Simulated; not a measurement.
Harmonic frequencies (cm⁻¹) at PBE0-D4/def2-TZVP from the program: 284, 420, 423, 481, 503, 565, 678, 712, 835, 967, 1012, 1179, 1282, 1563, 1945, 1947, 3133, 3282.

Problem. Which molecule is it?
A. `F[SiH]1[O][SnH2]1`
B. `[SnH3][C]1=CO1`
C. `C1=[CH][SnH2][O]1`
D. `F/C=N/P`

Solution. C.

Wall times of runs on species here: PBE0-D4/def2-TZVP vibrational analysis (4 runs), 41 s to 2 min each. They ran on 2 threads of Arm Neoverse V2 or Intel Xeon Platinum 8581C. Shared hosts; development build.
